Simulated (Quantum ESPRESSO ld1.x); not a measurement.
Results of a calculation; reference values are marked as such.
The aim is the curium ion Cm3+ in [Rn] 5f7. What will ld1.x (Quantum ESPRESSO 7.5) do with this input?

```
 &input
    zed=96.0,
    iswitch=1,
    rel=1,
    lsd=1,
    dft='PZ',
    config='[Rn] 5f7 8s1',
    prefix='ld1',
    max_out_wfc=37,
    file_charge='ld1.rho',
 /
```

Answer. Refused. The program stops in el_config with "wrong main quantum number": the config string takes n from 1 to 7 alone.

Output (excerpt):

```
     Program LD1 v.7.5 starts

 %%%%%%%%%%%%%%%%%%%%%%%%%%%%%%%%%%%%%%%%%%%%%%%%%%%%%%%%%%%%%%%%%%%%%%%%%%%%%%
     Error in routine el_config (17):
     wrong main quantum number
 %%%%%%%%%%%%%%%%%%%%%%%%%%%%%%%%%%%%%%%%%%%%%%%%%%%%%%%%%%%%%%%%%%%%%%%%%%%%%%

     stopping ...
```

Run on one thread of a shared host, so times are rough (Intel(R) Xeon(R) Processor @ 2.60GHz): 0.5 s of CPU time, 0.53 s wall, peak memory 26 MiB.
